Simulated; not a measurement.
The mean radii <r> (bohr) of the occupied orbitals of an atom or ion are listed with their occupations. All-electron calculation, scalar-relativistic Kohn-Sham, PBE, spin-polarised, spherical densities, finite nucleus; Fermi nuclear charge, rms radius of each element as measured or else 0.836 A^(1/3) + 0.57 fm. Program: a radial shooting solver on a logarithmic mesh with Libxc functionals.

orbital  occ.      <r>
1s          2  0.01143
2s          2  0.04790
2p          6  0.04633
3s          2   0.1241
3p          6   0.1312
3d         10   0.1201
4s          2   0.2658
4p          6   0.2917
4d         10   0.3012
4f         14   0.2897
5s          2   0.5354
5p          6   0.6104
5d         10   0.7020
6s          2    1.173
6p          6    1.502
5f         14   0.9891
7s          2    3.182

Name the element and its charge. Open shells, if any, are filled with parallel spins first.

Answer. Z = 103, lawrencium, charge +1: Lr+ in [Rn] 5f14 7s2. The 1s radius gives Z: for a bare nucleus <r> = (2 gamma + 1)/(2Z) with gamma = sqrt(1 - (Z/c)^2), 0.01126 bohr for Z = 103, and screening makes it slightly larger (0.01143 here). The occupations add up to 102, and the charge is Z minus that.

Time and hardware: the calculation behind this took 0.4 s on one thread (processor not recorded).
